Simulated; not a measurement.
Bonds to the group Y in cubic cage (HSiO1.5)7(YSiO1.5). Gas-phase values, no solvent. Each species was relaxed from one start; no search for lower structures was made at this level. Strings in code marks are SMILES.

Computed with PBE-D3(BJ)/def2-SVP. All candidates: neutral, multiplicity 1.

HOMO–LUMO gap: 6.79 eV
HOMO: -7.10 eV
dipole moment: 1.22 D

### Question
Identify which member has these values.
A. cubic cage (HSiO1.5)7(tert-butylSiO1.5)
B. cubic cage (HSiO1.5)7(phenylSiO1.5)
C. cubic cage (HSiO1.5)7(trifluoromethylSiO1.5)
D. cubic cage (HSiO1.5)7(ethylSiO1.5)

### Answer
D, cubic cage (HSiO1.5)7(ethylSiO1.5). The others give cubic cage (HSiO1.5)7(phenylSiO1.5): 4.77 eV, -6.46 eV, 1.39 D; cubic cage (HSiO1.5)7(tert-butylSiO1.5): 6.59 eV, -6.89 eV, 1.05 D; cubic cage (HSiO1.5)7(trifluoromethylSiO1.5): 6.84 eV, -7.39 eV, 2.35 D
